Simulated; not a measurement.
Someone meant to run B3LYP/STO-3G on HCl4Si2, charge +1, singlet, at a GFN2-xTB geometry (a state made from the parent by changing its charge).

Here is a job for the program.
Input:
```yaml
crystal:
  periodic: [false, false, false]
  atoms:
    - {symbol: Cl, position_ang: [1.90058336, -1.96485343, -0.55721333]}
    - {symbol: Si, position_ang: [1.06146558, -0.22732936, -0.20031805]}
    - {symbol: Cl, position_ang: [2.28984178, 1.20640852, 0.33048083]}
    - {symbol: Si, position_ang: [-1.33409004, 0.01849011, -0.38242684]}
    - {symbol: Cl, position_ang: [-2.13906946, -1.00200039, 1.12123920]}
    - {symbol: Cl, position_ang: [-1.73071141, 1.96538221, -0.31527312]}
    - {symbol: H, position_ang: [-1.63421017, -0.56017836, -1.68854230]}
basis:
  gaussian:
    orbitals: STO-3G
hamiltonian:
  xc: b3lyp
total_charge: 1
magnetization: {spin_polarized: true, initial_magnetization: 2}
```

The log (banner, timings and long lists left out):

```
Functional definition: B3LYP
591 factors; integrals over basis functions are off by at most 2.8e-5 eV
mean field evaluation 1: about -65119.3042 eV, gradient 2.7e1 eV
mean field evaluation 2: about -65109.6096 eV, gradient 4.8e1 eV
mean field evaluation 4: about -65126.9319 eV, gradient 3.1e0 eV
mean field evaluation 8: about -65127.0577 eV, gradient 6.9e-2 eV
mean field evaluation 16: about -65127.0578 eV, gradient 1.2e-4 eV
mean field evaluation 32: about -65126.2290 eV, gradient 7.5e0 eV
mean field -65127.05784456 eV, -2393.3752310823 hartree, gradient 3.0e-5 eV, S^2 2.003805; 6 other end points of the search recorded, 0 dependent functions left out
reference -65127.05806909 eV, -2393.3752393335 hartree; 49, 47 occupied and 6, 8 virtual orbitals, 591 factors
Total energy: -65127.05806909 eV, -2393.3752393335 hartree
```

Q: Why isn't this the intended calculation, and what should change?

A: 2 unpaired electrons were typed, another state of the same parity. The run ends without an error, but with the wrong result: -2393.37524 Eh against -2393.51603 Eh for the correct input (88.3 kcal/mol). Signs: <S^2> 2.00 in place of 0.00. Mend: 0.
```diff
 total_charge: 1
-magnetization: {spin_polarized: true, initial_magnetization: 2}
```
